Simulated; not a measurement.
Fl, 114 electrons, occupied as [Rn] 5f14 6d10 7s1.5 7p2.5 (fractional occupations, a model configuration). Method: scalar-relativistic Kohn-Sham, r2SCAN, spin-unpolarised, spherical densities, finite nucleus; meta-GGA in the generalised Kohn-Sham scheme; Fermi nuclear charge, rms radius 6.1 fm (estimated from 0.836 A^(1/3) + 0.57 fm); computed with a radial shooting solver on a logarithmic mesh with Libxc functionals.

Normalised radial functions P(r) = r R(r), r in bohr:

r               5d       7s       7p
0.0008416   0.0001   0.0594   0.0015
0.001159    0.0001   0.0676   0.0024
0.001609    0.0003   0.0750   0.0038
0.002216    0.0007   0.0800   0.0062
0.003051    0.0017   0.0807   0.0097
0.004236    0.0038   0.0737   0.0154
0.005833    0.0085   0.0559   0.0235
0.008097    0.0191   0.0234   0.0348
0.01115     0.0410  -0.0218   0.0485
0.01548     0.0865  -0.0738   0.0622
0.02132     0.1695  -0.1095   0.0684
0.02936     0.3064  -0.0995   0.0563
0.04075     0.4962  -0.0187   0.0146
0.05612     0.6568   0.1009  -0.0481
0.07791     0.6162   0.1543  -0.0913
0.1073      0.1846   0.0308  -0.0511
0.1478     -0.5383  -0.1754   0.0661
0.2051     -0.9282  -0.1511   0.1215
0.2825     -0.2949   0.1641  -0.0123
0.3921      0.9899   0.2591  -0.1716
0.54        1.5756  -0.1504  -0.0589
0.7436      1.1012  -0.4246   0.2104
1.032       0.3958  -0.0165   0.2316
1.422       0.0750   0.6016  -0.0836
1.973       0.0060   0.8018  -0.4493
2.718       0.0002   0.5641  -0.5958
3.773       0.0000   0.2419  -0.5099
5.195       0.0000   0.0646  -0.3109
7.155       0.0000   0.0088  -0.1288
9.932       0.0000   0.0004  -0.0318

5d: eigenvalue -316.45 eV, 2 radial nodes at r = 0.117, 0.306 bohr, <r> = 0.572 bohr, 90 % of the charge inside 0.822 bohr. 7s: eigenvalue -16.790 eV, 6 radial nodes at r = 0.00965, 0.0429, 0.112, 0.242, 0.490, 1.04 bohr, <r> = 2.16 bohr, 90 % of the charge inside 3.13 bohr. 7p: eigenvalue -3.670 eV, 5 radial nodes at r = 0.0441, 0.125, 0.277, 0.579, 1.33 bohr, <r> = 3.48 bohr, 90 % of the charge inside 5.28 bohr.

Timing: the run behind this took 0.21 s on one thread (processor not recorded).
